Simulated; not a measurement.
Relaxation of Ce(fmdH)3 (C3H9CeN6) with UKS r2SCAN-D4/def2-SVP.

```sh
$ dft run in.yaml --threads 4 --pin off --events-out ev --progress --plain --max-ram 6963MiB
```

```yaml
crystal:
  periodic: [false, false, false]
  atoms:
    - {symbol: Ce, position_ang: [-0.002240, 0.009190, 0.015580]}
    - {symbol: N, position_ang: [0.803890, -0.476120, 2.270670]}
    - {symbol: C, position_ang: [2.003170, -0.016110, 1.991870]}
    - {symbol: N, position_ang: [2.265610, 0.466940, 0.798190]}
    - {symbol: H, position_ang: [0.727730, -0.812160, 3.228430]}
    - {symbol: H, position_ang: [2.792890, -0.034330, 2.762240]}
    - {symbol: H, position_ang: [3.226730, 0.790490, 0.711200]}
    - {symbol: N, position_ang: [-2.273250, 0.794080, 0.459910]}
    - {symbol: C, position_ang: [-2.004890, 1.988320, -0.019200]}
    - {symbol: N, position_ang: [-0.801050, 2.266750, -0.467280]}
    - {symbol: H, position_ang: [-3.239490, 0.706870, 0.768040]}
    - {symbol: H, position_ang: [-2.791630, 2.762170, -0.044070]}
    - {symbol: H, position_ang: [-0.721480, 3.223450, -0.806270]}
    - {symbol: N, position_ang: [-0.469660, -2.250440, -0.780750]}
    - {symbol: C, position_ang: [0.001720, -1.976540, -1.976960]}
    - {symbol: N, position_ang: [0.470810, -0.778710, -2.246840]}
    - {symbol: H, position_ang: [-0.794330, -3.212000, -0.700770]}
    - {symbol: H, position_ang: [0.003010, -2.756010, -2.758160]}
    - {symbol: H, position_ang: [0.802490, -0.695830, -3.205820]}
basis:
  gaussian: {orbitals: def2-SVP}
magnetization: {spin_polarized: true, initial_magnetization: 1}
hamiltonian: {xc: r2scan, dispersion: d4}
scf: {lower_state_search: "off"}
output: {orbitals: {seedname: orbitals}}
relax: {f_tol: 0.03, max_steps: 70}
```

Run time 12 min (4 threads of Arm Neoverse V1 on a shared host), peak host memory 1.4 GiB.

Positions (Å) and forces (eV/Å) at steps 1, 2, 3, 4, 5, 7 of 7:

```xyz
19
step=1 energy=-25116.4573 eV
Ce   -0.002    0.009    0.016   -0.055   -0.046    0.056
N     0.804   -0.476    2.271   -0.530   -0.302    0.554
C     2.003   -0.016    1.992    0.430    0.027    0.419
N     2.266    0.467    0.798    0.570    0.330   -0.532
H     0.728   -0.812    3.228   -0.081    0.002   -0.151
H     2.793   -0.034    2.762    0.229   -0.010    0.234
H     3.227    0.790    0.711   -0.138   -0.027   -0.082
N    -2.273    0.794    0.460   -0.557   -0.515    0.308
C    -2.005    1.988   -0.019   -0.409    0.452   -0.020
N    -0.801    2.267   -0.467    0.536    0.571   -0.311
H    -3.239    0.707    0.768    0.152   -0.088   -0.008
H    -2.792    2.762   -0.044   -0.233    0.210   -0.005
H    -0.721    3.223   -0.806    0.073   -0.151    0.024
N    -0.470   -2.250   -0.781   -0.302   -0.554    0.513
C     0.002   -1.977   -1.977    0.021   -0.426   -0.444
N     0.471   -0.779   -2.247    0.313    0.518   -0.561
H    -0.794   -3.212   -0.701    0.009    0.160    0.084
H     0.003   -2.756   -2.758    0.001   -0.227   -0.229
H     0.802   -0.696   -3.206   -0.027    0.076    0.152
19
step=2 energy=-25116.4600 eV
Ce   -0.014   -0.004    0.024    0.035    0.032   -0.035
N     0.872   -0.455    2.362   -0.252    0.058   -0.304
C     2.085   -0.004    2.080    0.089   -0.060   -0.058
N     2.349    0.461    0.869   -0.355   -0.041   -0.176
H     0.788   -0.800    3.313   -0.076   -0.002   -0.018
H     2.882   -0.029    2.852    0.047    0.021    0.073
H     3.310    0.772    0.764   -0.034    0.018   -0.069
N    -2.361    0.868    0.452    0.314   -0.234   -0.028
C    -2.087    2.076   -0.016    0.022    0.061   -0.037
N    -0.868    2.353   -0.450    0.189   -0.348    0.070
H    -3.325    0.770    0.757    0.021   -0.076    0.011
H    -2.879    2.855   -0.047   -0.062    0.052    0.008
H    -0.774    3.305   -0.789    0.071   -0.029   -0.010
N    -0.455   -2.345   -0.857    0.047    0.313    0.240
C     0.006   -2.067   -2.066   -0.019    0.027   -0.069
N     0.458   -0.852   -2.335   -0.054    0.184    0.347
H    -0.782   -3.302   -0.768   -0.007    0.019    0.076
H     0.007   -2.848   -2.855    0.010   -0.064   -0.054
H     0.785   -0.752   -3.291    0.014    0.070    0.032
19
step=3 energy=-25116.5464 eV
Ce   -0.010   -0.002    0.020   -0.004    0.011    0.018
N     0.813   -0.447    2.310   -0.005   -0.028    0.049
C     2.032   -0.010    2.024    0.060    0.073    0.085
N     2.290    0.461    0.813    0.068   -0.023   -0.010
H     0.725   -0.791    3.261   -0.030    0.000   -0.018
H     2.829   -0.030    2.798    0.029   -0.025    0.020
H     3.251    0.770    0.701   -0.022    0.000   -0.033
N    -2.307    0.811    0.448   -0.063   -0.015    0.002
C    -2.033    2.022   -0.015   -0.058    0.091   -0.007
N    -0.810    2.296   -0.446    0.003    0.056   -0.006
H    -3.271    0.709    0.752    0.020   -0.033    0.002
H    -2.823    2.803   -0.043   -0.027    0.020    0.002
H    -0.709    3.248   -0.783    0.031   -0.023    0.002
N    -0.448   -2.294   -0.800   -0.016   -0.062    0.009
C     0.003   -2.013   -2.014    0.038   -0.080   -0.072
N     0.456   -0.796   -2.279   -0.007    0.009   -0.068
H    -0.775   -3.251   -0.707   -0.001    0.019    0.031
H     0.005   -2.795   -2.804   -0.012   -0.021   -0.028
H     0.780   -0.690   -3.236   -0.001    0.031    0.023
19
step=4 energy=-25116.5513 eV
Ce   -0.011   -0.003    0.021    0.001   -0.009   -0.013
N     0.818   -0.440    2.318   -0.001    0.058    0.028
C     2.038    0.000    2.036    0.063   -0.137   -0.055
N     2.303    0.439    0.813   -0.011    0.025    0.050
H     0.720   -0.771    3.273   -0.021    0.009   -0.005
H     2.836   -0.025    2.810   -0.013    0.045    0.018
H     3.263    0.747    0.696   -0.007    0.008   -0.019
N    -2.319    0.813    0.431   -0.005    0.022   -0.010
C    -2.041    2.031   -0.015   -0.016    0.010   -0.014
N    -0.814    2.305   -0.436   -0.013    0.009    0.020
H    -3.282    0.705    0.732    0.004   -0.019    0.002
H    -2.830    2.815   -0.036   -0.003    0.000    0.004
H    -0.704    3.259   -0.763    0.021   -0.007    0.003
N    -0.436   -2.304   -0.804    0.035   -0.013   -0.011
C     0.008   -2.023   -2.022   -0.067    0.013   -0.037
N     0.440   -0.799   -2.290    0.004   -0.028    0.004
H    -0.754   -3.262   -0.703    0.004    0.004    0.021
H     0.005   -2.804   -2.814    0.022   -0.009    0.005
H     0.759   -0.685   -3.247    0.002    0.020    0.007
19
step=5 energy=-25116.5536 eV
Ce   -0.012   -0.005    0.019    0.010    0.012   -0.007
N     0.814   -0.410    2.331    0.067   -0.001   -0.042
C     2.047   -0.010    2.040   -0.089    0.093   -0.033
N     2.312    0.420    0.813   -0.038   -0.062    0.057
H     0.706   -0.725    3.290    0.002    0.000   -0.007
H     2.843   -0.025    2.818   -0.012   -0.024   -0.026
H     3.275    0.715    0.686    0.007   -0.012   -0.008
N    -2.329    0.812    0.409    0.040    0.048   -0.034
C    -2.047    2.039   -0.014    0.046   -0.051    0.022
N    -0.812    2.316   -0.411   -0.042   -0.039    0.018
H    -3.295    0.694    0.698   -0.005   -0.002   -0.005
H    -2.836    2.824   -0.033    0.015   -0.018   -0.004
H    -0.691    3.274   -0.723    0.003   -0.001    0.005
N    -0.410   -2.319   -0.805    0.016    0.043   -0.053
C     0.002   -2.031   -2.034    0.037    0.034    0.068
N     0.418   -0.800   -2.303   -0.039   -0.042    0.039
H    -0.714   -3.281   -0.693    0.003   -0.001    0.000
H     0.005   -2.814   -2.825   -0.011    0.019    0.014
H     0.723   -0.675   -3.263   -0.009    0.005   -0.004
19
step=7 energy=-25116.5582 eV
Ce   -0.003    0.000    0.008   -0.003   -0.004    0.002
N     0.794   -0.364    2.332   -0.008    0.005    0.004
C     2.036   -0.004    2.035    0.017   -0.013    0.003
N     2.327    0.354    0.791   -0.012   -0.001    0.002
H     0.667   -0.623    3.306    0.015    0.010   -0.021
H     2.824   -0.004    2.820    0.002    0.004   -0.001
H     3.299    0.613    0.658   -0.008   -0.004    0.018
N    -2.332    0.792    0.361    0.002    0.002   -0.003
C    -2.037    2.033   -0.007   -0.006    0.002   -0.002
N    -0.791    2.328   -0.351    0.000   -0.003    0.004
H    -3.309    0.660    0.604    0.016    0.015   -0.007
H    -2.827    2.816   -0.027   -0.001    0.003    0.001
H    -0.661    3.298   -0.620   -0.015   -0.011    0.006
N    -0.363   -2.325   -0.790    0.003   -0.001    0.003
C     0.003   -2.028   -2.030   -0.005   -0.001   -0.010
N     0.356   -0.783   -2.321   -0.003   -0.004    0.008
H    -0.616   -3.300   -0.662    0.009    0.019   -0.015
H     0.013   -2.814   -2.817    0.002    0.000   -0.002
H     0.622   -0.650   -3.292   -0.005   -0.017    0.009
```

In the def2 sets Ce takes a core potential; there is no spin–orbit coupling. With an open 4f shell the SCF may have ended on a state above the lowest.
